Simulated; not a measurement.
Results of a calculation; reference values are marked as such.
Valence configurations of Pa3+ (all share [Rn]). Code: a radial shooting solver on a logarithmic mesh with Libxc functionals. Model: scalar-relativistic Kohn-Sham, BLYP, spin-unpolarised, spherical densities, point nucleus. Energies are relative to 5f2; eigenvalues in eV.

valence      E (eV)    e(5f)    e(6d)    e(7p)    e(7s)
5f2           0.000  -24.069        -        -        -
7p2          25.207        -        -  -19.563        -
5f1 6d1       3.205  -27.419  -23.237        -        -
5f1 7s1       4.137  -29.163        -        -  -23.314
5f1.5 7s0.5   1.637  -26.546        -        -  -22.489
5f1.5 6d0.5   1.349  -25.708  -22.567        -        -
7s2          11.983        -        -        -  -24.942
5f1 7p1      10.217  -30.341        -  -17.901        -
5f1.5 7p0.5   4.555  -27.137        -  -17.014        -

NIST lists [Rn] 5f2 as the ground configuration; this level of theory agrees among the configurations tried. The energies are those of spherical spin-averaged densities, not of single terms.

Cost: 9 timed runs behind this took 0.24 to 0.26 s of wall time each (median 0.26 s), on one thread (processor not recorded).
